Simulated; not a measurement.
Reactions of FH6NOSiSn (`[NH2][SnH]([OH])[SiH2]F`).

Gas-phase electronic energies from the program, PBE0-D4/def2-TZVP geometries. CBS: MP2 limit from def2 TZ/QZ plus the TZ coupled-cluster correction, frozen cores. def2 core potentials past Kr. For Ge, Sn outer-core shells are correlated without core-valence functions, which leaves a few kJ/mol of doubt a bond. Scalar relativity is left out up to krypton. Each species was taken in one conformer, which may not be the lowest.

Task: Order these by ΔE at CCSD(T)/CBS, lowest first. (An estimate is asked.)
A. `[NH2][SnH]([OH])[SiH2]F` + `C[SiH2]BO` → `OB[SiH2][SiH2]F` + `[CH3][SnH]([NH2])[OH]`
B. `[NH2][SnH]([OH])[SiH2]F` + `BNC` → `BN[SiH2]F` + `[CH3][SnH]([NH2])[OH]`
C. `[NH2][SnH]([OH])[SiH2]F` + `[SiH3][GeH2][SH]` → `F[SiH2][GeH2][SiH3]` + `[NH2][SnH]([OH])[SH]`
D. `[NH2][SnH]([OH])[SiH2]F` + `O=C[SiH](O)Cl` → `[NH2][SnH]([OH])[CH]=O` + `O[SiH](Cl)[SiH2]F`
E. `[NH2][SnH]([OH])[SiH2]F` + `COC=O` → `O=CO[SiH2]F` + `[CH3][SnH]([NH2])[OH]`

Result: E (-160.8 kJ/mol), B (-114.2 kJ/mol), C (-28.3 kJ/mol), A (+10.8 kJ/mol), D (+41.4 kJ/mol).

Largest T1 diagnostic: 0.015, for `COC=O`.

Wall-clock times of runs on species here: PBE0-D4/def2-TZVP vibrational analysis (10 runs), 28 s to 2.9 min each. They ran on 2 to 4 threads of various Arm Neoverse and Intel Xeon processors (where recorded). Some shared hosts; development build.
